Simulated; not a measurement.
Reactions of C₃H₇GaS (`C=C(S)[CH2][GaH2]`).

Calculated with an electronic-structure code (gas phase, PBE0-D4/def2-TZVP geometries, no zero-point term in ΔE). CBS: MP2 limit from def2 TZ/QZ plus the TZ coupled-cluster correction, frozen cores. This one scheme is used for every species. DFT in def2-TZVPP. For Ga outer-core shells are correlated without core-valence functions, which leaves a few kJ/mol of doubt a bond. Scalar relativity is left out up to krypton. One conformer a species, not always the lowest. Close contacts that the SMILES don't draw, and that count in the energies: Ga···S 2.69 Å in `C=C(S)[CH2][GaH2]`; Ga···S 2.62 Å in `S[CH2][GaH2]`.

| reaction | MP2/CBS(def2) (kJ/mol) | CCSD/CBS(def2) (kJ/mol) | r2SCAN-D4 (kJ/mol) |
| --- | --- | --- | --- |
| `C=C(S)[CH2][GaH2]` + CH₃OH → `CO[CH2][GaH2]` + `C=CS` | 101 | 84 | 88 |
| `C=C(S)[CH2][GaH2]` + CH₃OH → `C=C(S)OC` + `[CH3][GaH2]` | 37 | 29 | 22 |
| `C=C(S)[CH2][GaH2]` + H₂S → `S[CH2][GaH2]` + `C=CS` | 35 | 29 | 29 |
| `C=C(S)[CH2][GaH2]` + H₂S → `C=C(S)S` + `[CH3][GaH2]` | 29 | 28 | 28 |

(1) Give the CCSD(T)/CBS values in the same order. (Estimate.)

Largest T1 diagnostic: 0.013, for `S[CH2][GaH2]`.

Results:

(1) Computed: 89, 32, 30, 30 kJ/mol.

Wall times of runs on species here (3 to 12 atoms): PBE0-D4/def2-TZVPP single point (9 runs), 0.25 to 8.5 s each; CCSD(T)/def2-TZVPP single point (9 runs), 0.3 s to 10 min each. They ran on 2 to 4 threads of various Arm Neoverse and Intel Xeon processors (where recorded). Some hosts were shared with other jobs. The program was a development build.
